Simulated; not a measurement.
Species: Si29H35(Br)1 nanodot, groups spread as far apart as possible, charge 0, multiplicity 1, gas phase. Level: PBE-D3(BJ)/def2-SVP.  1 Ha = 27.2114 eV.

| state (all at the geometry of the parent) | total energy (Ha) |
|---|---|
| parent, N electrons | -10983.46645 |
| N − 1 electrons | -10983.18888 |
| N + 1 electrons | -10983.51347 |

The Kohn–Sham HOMO–LUMO gap of the parent is 3.60 eV, and the atom farthest from the centroid lies 5.9 Å from it.

Q: Work out the vertical ionisation energy, the vertical electron affinity and the fundamental gap. Read what the fundamental gap exceeds the Kohn–Sham gap by as a charging energy e²/C, and give C and the radius of a conducting sphere of that capacitance.

A: IE = E(N − 1) − E(N) = 0.27757 Ha = 7.55 eV. EA = E(N) − E(N + 1) = 0.04702 Ha = 1.28 eV. Both are measured against an electron at rest far away. Fundamental gap IE − EA = 6.27 eV. The basis has no diffuse functions, which puts the anion too high, so the affinity is too small and the gap too large. Charging energy U = 6.27 − 3.60 = 2.67 eV. C = e²/U = 0.1602 aF·eV / 2.67 eV = 0.060 aF. A sphere has C = 4πε₀R, so R = 14.40 eV·Å / U = 5.4 Å, against 5.9 Å to the farthest nucleus. The reading is a model: it holds as far as a semilocal functional adds the electron as a classical charge, and a dielectric around the species lowers U.
